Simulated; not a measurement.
# A relaxation, step by step

C₃H₁₁BO, singlet, PBE0-D4/def2-TZVP. Settings:

```yaml
hamiltonian: {xc: pbe0, dispersion: d4}
relax: {f_tol: 0.005, max_steps: 200}
```

Start, a step off a saddle point along its unstable mode:

B1  (0.050, -0.287, -0.291)
C2  (0.348, 1.564, 0.349)
C3  (-1.507, -0.523, -0.048)
C4  (1.103, -1.139, 0.548)
H5  (0.441, 1.075, -0.602)
O6  (0.456, -0.106, -1.693)
H7  (-0.363, 2.338, 0.091)
H8  (0.038, 1.169, 1.331)
H9  (1.363, 1.922, 0.463)
H10  (-2.149, 0.220, -0.533)
H11  (-1.831, -0.607, 0.993)
H12  (-1.723, -1.490, -0.521)
H13  (1.032, -2.153, 0.135)
H14  (2.135, -0.813, 0.399)
H15  (0.924, -1.221, 1.624)
H16  (-0.318, 0.052, -2.247)
(Å)

```tsv
step	energy less the last (meV)	largest force component (eV/Å)
1	1740.2	2.376
5	126.5	0.414
9	21.5	0.209
13	15.5	0.235
17	7.1	0.050
21	4.5	0.021
25	4.1	0.014
29	3.8	0.021
33	3.0	0.066
37	1.9	0.063
41	0.8	0.036
45	0.3	0.017
49	0.1	0.002
53	0.0	0.008
57 (rejected trial)	0.0	0.035
58	0.0	0.002
```

Step 53, positions (Å) and forces (eV/Å):

```csv
atom,x,y,z,Fx,Fy,Fz
B1,-0.021,-0.949,-0.650,0.001,0.002,0.001
C2,0.447,2.345,0.709,-0.003,-0.001,0.003
C3,-1.532,-0.795,-0.228,0.000,-0.001,0.000
C4,1.032,-1.659,0.271,0.000,0.000,0.001
H5,1.026,1.895,-0.098,-0.001,0.000,0.001
O6,0.429,-0.472,-1.846,0.001,-0.001,-0.001
H7,-0.602,2.400,0.419,0.008,0.000,0.002
H8,0.543,1.737,1.608,0.000,0.005,-0.006
H9,0.821,3.349,0.909,-0.002,-0.004,0.000
H10,-2.106,-0.099,-0.847,0.000,0.000,0.000
H11,-1.626,-0.482,0.815,0.000,0.000,0.000
H12,-2.025,-1.772,-0.292,0.000,0.000,0.000
H13,0.639,-2.584,0.703,0.000,0.000,0.000
H14,1.969,-1.878,-0.244,0.000,0.000,0.000
H15,1.264,-1.008,1.122,0.000,0.000,0.000
H16,-0.256,-0.029,-2.352,-0.001,0.000,0.000
```

Last step (58):

```
16
angstrom
B -0.0260 -0.9470 -0.6503
C 0.4601 2.3436 0.7121
C -1.5390 -0.8010 -0.2364
C 1.0262 -1.6529 0.2750
H 1.0324 1.8974 -0.1008
O 0.4278 -0.4657 -1.8436
H -0.5977 2.3573 0.4501
H 0.5999 1.7576 1.6203
H 0.8041 3.3632 0.8836
H -2.1147 -0.1081 -0.8575
H -1.6406 -0.4878 0.8066
H -2.0269 -1.7810 -0.3021
H 0.6371 -2.5833 0.6992
H 1.9686 -1.8617 -0.2343
H 1.2465 -1.0045 1.1315
H -0.2576 -0.0261 -2.3533
```

The run took 3.9 min on 8 CPU threads of an Intel Xeon (shared host), with 0.63 GiB of host memory at its peak.
